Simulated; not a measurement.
Reading a saddle point

A first-order saddle point of C$_{2}$H$_{6}$BF, singlet, PBE0-D4/def2-TZVP, with one imaginary mode of 1002i cm⁻¹:

```xyz
10
angstrom
B -0.5470 0.3183 -0.3671
C 0.9023 0.5579 0.6168
C -0.8080 -1.0236 -0.7982
H -0.1717 -0.2845 0.7210
F -1.2417 1.4679 -0.4154
H 1.6389 -0.2421 0.6652
H 1.2690 1.3223 -0.0744
H 0.7672 1.0364 1.5868
H -1.7171 -1.3324 -1.3066
H -0.0917 -1.8204 -0.6282
```

Computed with an electronic-structure code (basis: def2-TZVPP and def2-QZVPP); correlated methods freeze the cores. Extrapolation: Hartree–Fock as exp(−7.88 √X), correlation as X^−2.97.

Problem. Which contacts change along the imaginary mode, and what lies on either side? (Judge from chemistry; the calculation decides.)

Solution. The calculation gives: The step is C₂H₆BF ([CH3][B]([CH3])[F]) → CH₂BF ([CH2][B][F]) + CH₄, with the molecules in contact on both sides. Shortening one way: C2–H4; lengthening the same way: B1–C2, C3–H4.
```csv
pair,one side (Å),saddle (Å),other side (Å)
C2–H4,2.96,1.37,1.09
B1–C2,1.56,1.77,3.29
C3–H4,1.09,1.81,3.28
```

Problem. Which side is lower, and how far does the saddle lie above each? (Judge from chemistry; the value comes from the calculation.)

Solution. The calculation gives: The side with B1–C2, C3–H4 short is lower by 56.71 kcal/mol; the saddle lies 77.20 kcal/mol above it and 20.49 kcal/mol above the other (CCSD(T) at an estimated basis limit (MP2 extrapolated from triple and quadruple zeta, plus CCSD(T) − MP2 in triple zeta); electronic energies).

No T1 diagnostic of these runs exceeds 0.013.

Labels in which every atom is bracketed show which atoms are joined, not bond orders.

For scale, one of the runs: CCSD(T)/def2-TZVPP, 208 basis functions, launched by `dft run in.yaml --threads 4 --pin off --events-out ev --progress --plain --max-ram 9574MiB`. Time: 48 s of wall clock on 4 CPU threads of an Arm Neoverse V1; the host was shared. Peak host memory: 3 GiB.
